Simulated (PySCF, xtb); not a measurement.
C₂H₇N₂, SMILES [NH]CCN (connectivity only; charge and spin as stated), charge -1, multiplicity 1. One conformer was computed; it need not be the lowest.

Harmonic wavenumbers (cm⁻¹) from GFN2-xTB in xtb at its own minimum, in rising order: 128, 190, 268, 367, 497, 752, 802, 945, 1013, 1050, 1083, 1114, 1210, 1264, 1301, 1338, 1413, 1419, 1500, 1565, 1729, 2781, 2802, 2929, 3049, 3274, 3296.

Q: What does PBE0-D3(BJ)/def2-SVPD (PySCF 2.14.0) give at its own minimum? (An estimate is asked for; the answer gives what the named calculation found.)

A: 149, 191, 290, 352, 488, 773, 841, 923, 1026, 1064, 1134, 1161, 1192, 1270, 1310, 1323, 1342, 1415, 1477, 1601, 2479, 2898, 2962, 3063, 3421, 3489, 3592. Paired by order, the mean absolute difference is 93 cm⁻¹ and the zero-point energies are 55.9 and 58.9 kcal/mol.
